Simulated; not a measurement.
Th I, 90 electrons, occupied as [Rn] 6d2 7s2.

Calculated with a radial shooting solver on a logarithmic mesh with Libxc functionals: non-relativistic Kohn-Sham, r2SCAN, spin-unpolarised, spherical densities, point nucleus; meta-GGA in the generalised Kohn-Sham scheme; relativity is left out, which matters for an element this heavy.

Energy parts (eV):
| part | energy |
|---|---|
| total | -662982.71 |
| kinetic | 662846.04 |
| electron-nucleus | -1572400.15 |
| Hartree | 258004.83 |
| exchange-correlation | -11433.43 |

Orbitals (lengths in bohr, moments of r in powers of bohr; r(90%) holds 90 % of the orbital's charge):
| orbital | occ. | eigenvalue (eV) | <r^2> | <1/r> | <r> | r(90%) |
|---|---|---|---|---|---|---|
| 1s | 2 | -96061.49 | 0.0003774 | 89.43 | 0.01681 | 0.0299 |
| 2s | 2 | -16610.66 | 0.005805 | 21.20 | 0.07040 | 0.108 |
| 2p | 6 | -16050.25 | 0.004267 | 21.23 | 0.05939 | 0.0957 |
| 3s | 2 | -4163.358 | 0.03509 | 8.336 | 0.1755 | 0.256 |
| 3p | 6 | -3891.528 | 0.03207 | 8.290 | 0.1666 | 0.248 |
| 3d | 10 | -3384.559 | 0.02435 | 8.230 | 0.1446 | 0.223 |
| 4s | 2 | -1044.166 | 0.1588 | 3.758 | 0.3758 | 0.535 |
| 4p | 6 | -919.0868 | 0.1601 | 3.675 | 0.3760 | 0.541 |
| 4d | 10 | -686.8364 | 0.1605 | 3.515 | 0.3738 | 0.552 |
| 4f | 14 | -367.6452 | 0.1550 | 3.264 | 0.3639 | 0.563 |
| 5s | 2 | -230.5832 | 0.6880 | 1.715 | 0.7855 | 1.11 |
| 5p | 6 | -182.9849 | 0.7555 | 1.626 | 0.8213 | 1.17 |
| 5d | 10 | -100.4526 | 0.9609 | 1.427 | 0.9206 | 1.34 |
| 6s | 2 | -37.2047 | 3.372 | 0.7405 | 1.740 | 2.46 |
| 6p | 6 | -23.6839 | 4.232 | 0.6595 | 1.942 | 2.78 |
| 6d | 2 | -4.6044 | 9.675 | 0.4509 | 2.871 | 4.43 |
| 7s | 2 | -3.6342 | 24.63 | 0.2636 | 4.686 | 6.78 |
| 7p | 0 | -1.3462 | 35.33 | 0.2173 | 5.615 | 8.09 |

The highest occupied level is 7s at -3.634 eV. Summed over all electrons, <r^2> = 121.9 bohr^2, which gives a Langevin (diamagnetic) susceptibility term of -96.5 x 10^-6 cm^3/mol. The density falls to 0.001 e/bohr^3 at r = 5.68 bohr. For comparison, the ionisation energy in NIST's Atomic Spectra Database is 6.307 eV (measured). In exact Kohn-Sham theory the highest level is minus the ionisation energy, but local and semilocal functionals leave it too shallow, through self-interaction and a potential that decays too fast; potentials with the right tail come closer. The electron density at the nucleus is 5.257e+05 e/bohr^3.

Beside tabulated values, note that spin-unpolarised runs miss the spin-polarisation part of the exchange energy of open shells.

Time and hardware: the run behind this needed 0.1 s (wall time) on one thread (processor not recorded).
